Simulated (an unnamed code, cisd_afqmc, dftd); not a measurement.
Species: C₅H₆S, charge 0, singlet. C5H6S (SMILES Cc1ccsc1).
B3LYP-D3(BJ)/def2-TZVP minimum from the unnamed code:
```xyz
12

C     -2.4115    -0.5454     0.1301
C     -0.9410    -0.2649     0.0552
C      0.0663    -1.2765     0.1070
C      1.3328    -0.7796     0.0206
S      1.3283     0.9325    -0.1257
C     -0.3904     0.9800    -0.0704
H     -2.9927     0.3745     0.0714
H     -2.7303    -1.1976    -0.6867
H     -2.6697    -1.0476     1.0656
H     -0.1525    -2.3310     0.2048
H      2.2633    -1.3226     0.0349
H     -0.9085     1.9233    -0.1332
```

Wanted: enthalpy of formation at 298 K (by atomisation, with harmonic B3LYP-D3(BJ) thermal terms and the atoms' measured values of the G2/97 table; no spin-orbit terms), in kJ/mol. UHF or UKS for unpaired electrons; spin-orbit terms are left out. Cores are frozen in correlated methods. Rows without X2C or -DK are non-relativistic. AFQMC/CISD: phaseless, guided by CISD from CCSD amplitudes; bars are statistical, one sigma. Outlying blocks are dropped, and bars are widened where a walk drifts. Over all cases where full CI ran beside it in this data, AFQMC minus full CI had a median of +0.1 mEh and passed +0.4 mEh in a tenth of the cases. CBS(X,Y): correlation extrapolated as X^-3, Hartree-Fock from the larger set. A bracket is a step between two methods taken in the basis named. Functionals run without relativity, which enters their misses. Double hybrids freeze cores in their MP2 part. '+ core + X2C': CCSD(T) terms for core correlation (cc-pwCVTZ, 1s frozen past Ne) and scalar relativity (cc-pVTZ-DK). For partners of very few electrons the exact lower level stands in for a higher one. The restricted determinant of C5H6S (Cc1ccsc1, singlet) is unstable towards broken spin symmetry in at least one set run.

Measured: 19.7 kcal/mol, 82.5 kJ/mol (CRC Handbook, as tabulated in the package chemicals); atomic spin-orbit terms, which the calculations lack, would raise the computed values.

```tsv
level	program	enthalpy of formation at 298 K (kJ/mol)	error against that value
PBE-D3(BJ)/def2-TZVPD	unnamed code + dftd3	-101.3	-183.8
PBE-D4/def2-TZVPD	unnamed code + dftd4	-101.6	-184.1
r2SCAN-D3(BJ)/def2-TZVPD	unnamed code + dftd3	44.4	-38.1
PBE0-D3(BJ)/def2-TZVPD	unnamed code + dftd3	0.7	-81.8
CAM-B3LYP-D3(BJ)/def2-TZVPD	unnamed code + dftd3	83.6	1.1
CAM-B3LYP/def2-TZVPD	unnamed code	107.8	25.3
B2PLYP/def2-TZVPD	unnamed code	143.2	60.7
CCSD(T)/cc-pV(D+d)Z	unnamed code	486.5	404.0
CCSD(T)/cc-pV(T+d)Z	unnamed code	231.8	149.3
CCSD(T)/CBS(cc-pV(T+d)Z,cc-pV(Q+d)Z)	unnamed code	95.8	13.3
CCSD(T)/CBS(cc-pV(T+d)Z,cc-pV(Q+d)Z) + core + X2C	unnamed code	74.8	-7.7
AFQMC/CISD/cc-pV(T+d)Z	cisd_afqmc	231.5 ± 1.8	149.0
CCSD(T)/CBS(cc-pV(T+d)Z,cc-pV(Q+d)Z) + [AFQMC/CISD - CCSD(T)]/cc-pV(T+d)Z + core + X2C	unnamed code + cisd_afqmc	74.5 ± 1.8	-8.0
```
